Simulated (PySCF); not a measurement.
## NMR parameters of Cu(AsH3)(SeMe)

Cu(AsH3)(SeMe), CH6AsCuSe, point group C1.

Cartesian coordinates in Å; atom numbers follow the order of the lines, from 1:
```xyz
10

Cu    0.3024   -0.8368    0.1293
As    0.3239   -0.8299    2.4311
H     1.0404    0.2691    3.1822
H     0.9260   -1.9934    3.1840
H    -0.9750   -0.7607    3.2020
Se    0.2675   -0.8683   -2.1279
C    -0.3520    0.9735   -2.4372
H    -1.3580    1.1326   -2.0271
H    -0.3911    1.1277   -3.5244
H     0.3406    1.7094   -2.0075
```

GIAO calculations in PySCF 2.14.0 with density-fitted response routines on the PBE0-D3(BJ)/def2-SVP structure: isolated species, non-relativistic, equivalent atoms averaged; basis pcSseg-1 (pcSseg-2 on Cu).

Q: Give the isotropic shieldings (ppm) with B3LYP, PBE, PBE0.

A: 
| atoms | environment | B3LYP | PBE | PBE0 |
| --- | --- | --- | --- | --- |
| Se6 | selenium bonded to C, Cu | 1874 | 1790 | 1986 |
| As2 | arsenic bonded to Cu, 3 H | 1764 | 1766 | 1808 |
| Cu1 | Cu bonded to As, Se | 1233 | 1065 | 1262 |
| C7 | carbon bonded to Se, 3 H | 174.0 | 174.2 | 180.2 |
| H3/H4/H5 | hydrogen on an arsenic bonded to Cu | 27.82 | 27.40 | 27.62 |
| H8/H9/H10 | hydrogen on a carbon bonded to Se | 29.67 | 29.40 | 29.60 |
| HOMO–LUMO gap (eV) | – | 3.88 | 2.55 | 4.29 |

Q: And the chemical shifts, against references computed in the same way?

A: 
| atoms | nucleus, reference | B3LYP | PBE | PBE0 |
| --- | --- | --- | --- | --- |
| Se6 | $^{77}$Se, Me2Se | -194 | -121 | -216 |
| As2 | $^{75}$As, AsH3 | 100 | 105 | 103 |
| C7 | $^{13}$C, TMS | 5.2 | 5.8 | 4.2 |
| H3/H4/H5 | $^{1}$H, TMS | 3.56 | 3.79 | 3.64 |
| H8/H9/H10 | $^{1}$H, TMS | 1.71 | 1.80 | 1.67 |

Q: Which part of the shielding of Se6 depends on the functional?

A: Diamagnetic: B3LYP 2998, PBE 2998, PBE0 2998 ppm; paramagnetic: B3LYP -1124, PBE -1207, PBE0 -1012 ppm. The diamagnetic part, set mainly by inner electrons, hardly moves; the paramagnetic part goes with low-lying magnetically allowed excitations and carries the spread.

Q: What couplings does PBE/pcJ-1 (pcSseg-1 on As, pcSseg-1 on Cu, pcSseg-1 on Se) (without the spin–dipole term) give?

A: $^{1}J$(C7,H8) = 133.8, $^{2}J$(H8,H9) = -9.8, $^{2}J$(H3,H4) = -8.4 Hz (averaged over equivalent pairs; isotopes $^{13}$C, $^{1}$H).

Relativistic effects, spin–orbit coupling among them, are left out; they matter for As, Se and for the light atoms bonded to it.

Run times: 4 timed runs behind this (inputs of 10 atoms) took 36 to 54 s of wall time each, on one thread of Arm Neoverse V1. Among them: B3LYP/pcSseg-1 Cu:pcSseg-2 NMR shielding, 36 s; PBE0/pcSseg-1 Cu:pcSseg-2 NMR shielding, 52 s; PBE/pcSseg-1 Cu:pcSseg-2 NMR shielding, 54 s. The times give a sense of scale, and aren't a controlled comparison. The hosts were shared, so the times are rough.
